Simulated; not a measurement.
Program: an electronic-structure code. Geometries: PBE0-D4/def2-TZVP. ΔE: electronic, gas phase. CCSD(T)/CBS is the MP2 limit (def2-TZVPP, def2-QZVPP) plus CCSD(T) − MP2 in def2-TZVPP, frozen cores. This one scheme is used for every species. DFT in def2-TZVPP. Each species was taken in one conformer, which may not be the lowest.

`CBBC` + H₂S → `CBS` + `BC`  (cleavage of the B–B bond)

```csv
species,r2SCAN energy (Eh)
`CBBC`,-130.64559
H₂S,-399.37417
`CBS`,-464.14886
`BC`,-65.91210
```

Q: Work out ΔE.

A: ΔE = (-464.14886) + (-65.91210) − (-130.64559) − (-399.37417) = -0.04120 Eh = -25.9 kcal/mol. CCSD(T)/CBS gives -26.1 kcal/mol.

Largest T1 diagnostic among the species: 0.013.

Leaving LDA and LC-ωPBE aside and taking each functional with its dispersion term where it has one, the values, not all of them listed here, spread over 2.4 kcal/mol, from PBE-QIDH to B97M-V. At CCSD(T), def2-SVP lies −2.3 kcal/mol from the extrapolated value and def2-TZVPP −0.3 kcal/mol.

Wall times of runs on species here: PBE0-D4/def2-TZVP vibrational analysis (4 runs), 2.9 s to 2.8 min each. They ran on 2 threads of Arm Neoverse V1 (where recorded). Some shared hosts; development build.
